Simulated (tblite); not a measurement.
C5H13NOSi2.
Numbering: `[CH3:1][Si@@H:2]([SiH3:3])[CH2:4][O:5][CH2:6][CH2:7][C:8]#[N:9]` (hydrogens: H10, H11, H12 on C1; H13 on Si2; H14, H15, H16 on Si3; H17, H18 on C4; H19, H20 on C6; H21, H22 on C7)

The geometry is computed with GFN2-xTB (gas phase).

(1) What internal coordinates does the optimisation give?

## Answers

(1) 
| bond | length (Å) |
| --- | --- |
| C1–Si2 | 1.908 |
| Si2–Si3 | 2.316 |
| Si2–C4 | 1.920 |
| C4–O5 | 1.421 |
| O5–C6 | 1.401 |
| C6–C7 | 1.543 |
| C7–C8 | 1.437 |
| C8≡N9 | 1.143 |
| C1–H10, C1–H11, C1–H12 | 1.086 |
| Si2–H13 | 1.477 |
| Si3–H14, Si3–H15, Si3–H16 | 1.466 |
| C4–H17 | 1.096 |
| C4–H18 | 1.098 |
| C6–H19 | 1.094 |
| C6–H20 | 1.101 |
| C7–H21 | 1.093 |
| C7–H22 | 1.094 |

Bonds in one row agree within 0.01 Å and their mean is given. A selection of angles:
| angle | degrees |
| --- | --- |
| Si2–C1–H10 | 111.6 |
| H10–C1–H11 | 107.3 |
| C1–Si2–Si3 | 115.7 |
| C1–Si2–C4 | 107.9 |
| C1–Si2–H13 | 106.5 |
| Si3–Si2–C4 | 104.1 |
| Si3–Si2–H13 | 116.0 |
| C4–Si2–H13 | 105.9 |
| Si2–Si3–H14 | 111.1 |
| Si2–Si3–H15 | 113.3 |
| H14–Si3–H15 | 106.5 |
| H15–Si3–H16 | 107.3 |
| Si2–C4–O5 | 103.4 |
| Si2–C4–H17 | 113.4 |
| Si2–C4–H18 | 112.4 |
| O5–C4–H17 | 110.8 |
| O5–C4–H18 | 109.7 |
| H17–C4–H18 | 107.2 |
| C4–O5–C6 | 115.7 |
| O5–C6–C7 | 112.9 |
| O5–C6–H19 | 105.7 |
| O5–C6–H20 | 110.6 |
| C7–C6–H19 | 109.4 |
| C7–C6–H20 | 109.4 |
| H19–C6–H20 | 108.8 |
| C6–C7–C8 | 110.5 |
| C6–C7–H21 | 109.2 |
| C6–C7–H22 | 110.3 |
| C8–C7–H21 | 109.3 |
| C8–C7–H22 | 108.7 |
| H21–C7–H22 | 108.8 |
| C7–C8–N9 | 179.1 |

Torsions: C1–Si2–C4–O5 -158° (antiperiplanar); Si2–C4–O5–C6 169° (antiperiplanar); C4–O5–C6–C7 76° (synclinal); O5–C6–C7–C8 176° (antiperiplanar).

Of the pairs four or more bonds apart, H18···H20 is among the closest relative to their van der Waals radii: 2.30 Å, 96 % of the sum of Bondi's values. Si3 (SiH3 silicon) is distorted tetrahedral (angles from 105.7° to 113.3°). Si2 (SiH silicon) is distorted tetrahedral (angles from 104.1° to 116.0°). The C–O distances run from 1.401 Å (O5–C6, drawn single) to 1.421 Å (C4–O5, drawn single), a spread of 0.020 Å. The 2 C–C bonds span 1.437 Å (C7–C8, drawn single) to 1.543 Å (C6–C7, drawn single), a spread of 0.106 Å.

Point group: C1 (no symmetry element, even within 0.4 Å). Its GFN2-xTB frequencies are all real (lowest 17 cm⁻¹). One conformer, not necessarily the lowest.

The run took 2.6 s wall on Arm Neoverse N1, one thread, shared host. These figures are those of the optimisation.
